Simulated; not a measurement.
Values are calculated unless marked as measured or tabulated.
Pm I, 61 electrons, occupied as [Xe] 4f5 6s2 (the NIST ground configuration).

Code: a radial shooting solver on a logarithmic mesh with Libxc functionals. Model: scalar-relativistic Kohn-Sham, revPBE, spin-polarised, spherical densities, finite nucleus; open shells are filled with parallel spins first (spin-orbit coupling, left out, can overturn this in heavy ions); Fermi nuclear charge, rms radius 4.962 fm.

Energy parts (hartree):
total: -10020.4062
kinetic: 10686.6141
electron-nucleus: -24364.5707
Hartree: 3886.6459
exchange-correlation: -229.0955

Orbitals (lengths in bohr, moments of r in powers of bohr):
| orbital | occ. | eigenvalue (hartree) | <r^2> | <r> | <r^4> | <1/r> |
|---|---|---|---|---|---|---|
| 1s up | 1 | -1654.396 | 0.0007317 | 0.02318 | 1.417e-06 | 67.42 |
| 1s down | 1 | -1654.396 | 0.0007317 | 0.02318 | 1.417e-06 | 67.42 |
| 2s up | 1 | -268.9678 | 0.01156 | 0.09896 | 0.0002295 | 15.59 |
| 2s down | 1 | -268.9673 | 0.01156 | 0.09896 | 0.0002295 | 15.59 |
| 2p up | 3 | -240.1922 | 0.009261 | 0.08711 | 0.0001696 | 14.67 |
| 2p down | 3 | -240.1919 | 0.009261 | 0.08711 | 0.0001696 | 14.67 |
| 3s up | 1 | -58.65348 | 0.07757 | 0.2606 | 0.009091 | 5.694 |
| 3s down | 1 | -58.60116 | 0.07747 | 0.2604 | 0.009066 | 5.698 |
| 3p up | 3 | -49.61674 | 0.07765 | 0.2588 | 0.009507 | 5.373 |
| 3p down | 3 | -49.56463 | 0.07753 | 0.2587 | 0.009476 | 5.378 |
| 3d up | 5 | -37.22826 | 0.06572 | 0.2363 | 0.007727 | 5.099 |
| 3d down | 5 | -37.18824 | 0.06558 | 0.2361 | 0.007690 | 5.103 |
| 4s up | 1 | -11.70147 | 0.3969 | 0.5931 | 0.2292 | 2.385 |
| 4s down | 1 | -11.56443 | 0.3966 | 0.5929 | 0.2288 | 2.386 |
| 4p up | 3 | -8.73749 | 0.4485 | 0.6281 | 0.3012 | 2.196 |
| 4p down | 3 | -8.59970 | 0.4481 | 0.6278 | 0.3009 | 2.197 |
| 4d up | 5 | -4.55121 | 0.5502 | 0.6886 | 0.4945 | 1.923 |
| 4d down | 5 | -4.41222 | 0.5507 | 0.6887 | 0.4973 | 1.923 |
| 5s up | 1 | -1.56805 | 2.314 | 1.434 | 7.954 | 0.9223 |
| 5s down | 1 | -1.48244 | 2.381 | 1.454 | 8.461 | 0.9067 |
| 5p up | 3 | -0.85566 | 3.214 | 1.681 | 16.21 | 0.7768 |
| 5p down | 3 | -0.79160 | 3.352 | 1.716 | 17.79 | 0.7586 |
| 6s up | 1 | -0.13134 | 21.59 | 4.359 | 739.6 | 0.2870 |
| 6s down | 1 | -0.12372 | 22.95 | 4.494 | 835.7 | 0.2775 |
| 4f up | 5 | -0.11573 | 1.506 | 1.041 | 8.651 | 1.313 |
| 5d up | 0 | -0.07183 | 13.08 | 3.230 | 391.9 | 0.4197 |
| 5d down | 0 | -0.05296 | 16.57 | 3.609 | 651.8 | 0.3794 |
| 6p up | 0 | -0.04577 | 43.21 | 6.120 | 3156 | 0.2031 |
| 6p down | 0 | -0.04335 | 45.99 | 6.313 | 3580 | 0.1968 |

The highest occupied level is 4f up at -3.149 eV. The density falls to 0.001 e/bohr^3 at r = 5.33 bohr. For comparison, the ionisation energy in NIST's Atomic Spectra Database is 5.582 eV (measured). In exact Kohn-Sham theory the highest level is minus the ionisation energy, but local and semilocal functionals leave it too shallow, through self-interaction and a potential that decays too fast; potentials with the right tail come closer. Summed over all electrons, <r^2> = 86.81 bohr^2, which gives a Langevin (diamagnetic) susceptibility term of -68.8 x 10^-6 cm^3/mol. Spin moment in Bohr magnetons: 5. The spin density at the nucleus is 2.781 e/bohr^3 (1s 0.014, 2s -0.353, 3s -8.396, 4s 0.014, 5s 9.779, 6s 1.723).

Time and hardware: the calculation behind this needed 0.27 s of wall time on one thread (processor not recorded).
